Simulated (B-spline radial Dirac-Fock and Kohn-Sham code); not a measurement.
**The L1 (2s) level from Au to Ra**

Model: Dirac-Fock ΔSCF + Breit + QED. Program: a radial finite-basis atomic code. Free neutral atoms, energies in eV. The model has no electron correlation. Relaxation, Breit and QED are contributions to the binding energy. "Screened" places the removed electron in the lowest shell with room, a model of an edge from the Fermi level; tabulated edges (Elam, Ravel and Sieber 2002) are for the standard state, and for monatomic gases they compare with the unscreened value. A dash: no value, or a hole state left out as unreliable.

| Z | element | binding | relaxation | Breit | QED | screened | tabulated edge |
| --- | --- | --- | --- | --- | --- | --- | --- |
| 79 | Au | 14368.3 | -57.9 | -32.71 | -22.70 | 14360.0 | 14353 |
| 80 | Hg | 14856.9 | -58.0 | -34.32 | -23.86 | 14851.9 | 14839 |
| 81 | Tl | 15359.5 | -58.4 | -35.99 | -25.07 | 15353.4 | 15347 |
| 82 | Pb | 15874.3 | -58.7 | -37.73 | -26.34 | 15867.0 | 15861 |
| 83 | Bi | 16401.7 | -59.1 | -39.54 | -27.66 | 16393.1 | 16388 |
| 84 | Po | 16941.8 | -59.4 | -41.42 | -29.04 | 16931.9 | 16939 |
| 85 | At | 17495.2 | -59.8 | -43.38 | -30.47 | 17484.1 | 17493 |
| 86 | Rn | 18061.4 | -60.1 | -45.40 | -31.97 | 18057.8 | 18049 |
| 87 | Fr | 18646.8 | -60.6 | -47.52 | -33.52 | 18642.5 | 18639 |
| 88 | Ra | 19246.4 | -60.9 | -49.72 | -35.13 | 19242.9 | 19237 |

Question: With what power of Z do the binding energy and the Breit term grow over this range?

Answer: Between the end points the binding energy grows as Z^2.71 and the Breit term as Z^3.88.

Values without a named source are computed, but for edge energies of neutral atoms, which are taken from tables.
